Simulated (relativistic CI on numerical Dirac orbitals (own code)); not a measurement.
**Np⁴⁺: 5d photoemission**

Computed with this model: Dirac-Coulomb-Breit CI, separate exchange-only KLI orbitals for each configuration, model QED (radiative potential, 1s self-energy scaled to tabulated hydrogen-like ionisation energies), multiplet model of photoemission in the sudden approximation, unscaled Slater integrals; configurations [Rn] 5f3 → [Xe] 4f14 5d9 5f3 6s2 6p6; 80 K; Lorentzian 0.8 eV and Gaussian 0.6 eV FWHM. Energies are those of the free ion, without screening or charge transfer. The energies are binding energies and can lie tens of eV above those of solids. S is read from ⟨S²⟩ = S(S + 1).

Computed curve for free ion, scaled to 100 at the maximum (points under 2 are left out and the grid is thinned):

| Energy (eV) | Intensity |
| --- | --- |
| 143.2 | 2.0 |
| 143.9 | 2.8 |
| 144.7 | 4.6 |
| 145.4 | 8.6 |
| 146.2 | 29.1 |
| 146.9 | 69.2 |
| 147.7 | 51.5 |
| 148.4 | 86.1 |
| 149.1 | 90.0 |
| 149.9 | 40.4 |
| 150.6 | 31.4 |
| 151.4 | 17.3 |
| 152.1 | 12.2 |
| 152.9 | 14.2 |
| 153.6 | 16.5 |
| 154.4 | 22.3 |
| 155.1 | 23.8 |
| 155.8 | 23.0 |
| 156.6 | 38.9 |
| 157.3 | 45.6 |
| 158.1 | 16.0 |
| 158.8 | 12.4 |
| 159.6 | 7.0 |
| 160.3 | 7.0 |
| 161.0 | 6.4 |
| 161.8 | 2.6 |
| 166.4 | 2.2 |
| 167.2 | 4.9 |
| 167.9 | 13.4 |
| 168.7 | 5.4 |
| 169.4 | 2.1 |
| 172.6 | 5.8 |
| 173.3 | 3.3 |
| 176.5 | 3.2 |
| 177.3 | 9.4 |
| 178.0 | 11.7 |
| 178.8 | 5.0 |
| 179.5 | 5.0 |
| 180.3 | 6.6 |
| 181.0 | 2.3 |

The ground state has S = 1.41, and the centroid lies at 153.90 eV.
